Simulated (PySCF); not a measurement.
The complex [Ag(CN)4]2- (charge -2) contains Ag(II), shell d9. The structure is a PBE0-D3(BJ)/def2-SVP, IEF-PCM water geometry optimised for multiplicity 2; coordination square planar, point group D4h, metal–donor distances 2.17 Å.

The d shell alone is too small an active space for [Ag(CN)4]2- (an active orbital has only 0.57 squared overlap with the free ion's shell): its levels, fitted parameters, g values and moments show what this model gives and aren't sound predictions.

```
9

Ag    0.0000    0.0000    0.0000
C     2.1724    0.0000    0.0000
N     3.3399    0.0000    0.0000
C    -2.1724    0.0000    0.0000
N    -3.3399    0.0000    0.0000
C     0.0000    2.1724    0.0000
N     0.0000    3.3399    0.0000
C     0.0000   -2.1724    0.0000
N     0.0000   -3.3399    0.0000
```

Method (PySCF 2.14, density fitting): CASSCF(9,5) with orbitals averaged over all microstates of the shell, strongly contracted NEVPT2 on the averaged canonical orbitals; basis x2c-TZVPall on the metal, x2c-SVPall elsewhere; spin-free X2C; IEF-PCM water; spin-orbit coupling by state interaction with the mean-field operator over all roots.

Q: Which term lies lowest, and with what spin?

A: 2B1g (S = 1/2, orbital degeneracy 1), orbital occupations from the lowest 2.0 2.0 2.0 2.0 1.0, by NEVPT2.

Q: Where do the spin-allowed transitions within the shell lie?

A: By NEVPT2: 2A1g at 36143 cm⁻¹ (277 nm); 2B2g at 37128 cm⁻¹ (269 nm); 2Eg at 39039 cm⁻¹ (256 nm). All are electric-dipole forbidden at this geometry.

Q: Give the fitted ligand-field and repulsion parameters.

A: At NEVPT2 level: orbital energies 0, 0, 1911, 2896, 39039 cm⁻¹; ζ = 1627 cm⁻¹ (free ion 1770).

Q: What magnetic behaviour follows?

A: The ground doublet has g = 2.052, 2.052, 2.227. μeff is 1.84 μB at 300 K and 1.83 μB at 10 K; the spin-only value is 1.73 μB.

NEVPT2 lifts 2B2g from 28171 to 37128 cm⁻¹; on the d shell alone such lifts tend to overshoot.

The job took 15 s on one thread of Arm Neoverse V2 (shared host), with 175 basis functions and a peak of 0.73 GiB, launched as `OMP_NUM_THREADS=1 python lf_run.py task.json out`.
